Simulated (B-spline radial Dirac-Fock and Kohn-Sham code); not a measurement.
# Diagram lines of Hs⁷⁰⁺

System: Hs⁷⁰⁺, configuration [Kr] 4d2 (predicted ground configuration).

Calculated with a radial finite-basis atomic code, using Dirac-Fock (average of configuration) total-energy differences with a finite nucleus, the Breit interaction including its frequency dependence, and self-energy and vacuum-polarisation corrections. A line energy is the difference of two single-hole energies; the list is a selection of electric-dipole transitions between resolved j subshells. Correlation energy is missing from these numbers.

```
 line  energy (keV)  wavelength (Å)
 K-N3       172.109        0.072038
 K-N2       171.366        0.072351
 K-M3       166.594        0.074423
 K-M2       164.415        0.075409
 K-L3       148.075        0.083730
 K-L2       139.341        0.088979
L1-N3        33.815         0.36666
L1-N2        33.072         0.37489
L2-N1        31.797         0.38992
L1-M3        28.300         0.43810
L2-M4        27.945         0.44367
L1-M2        26.121         0.47465
```
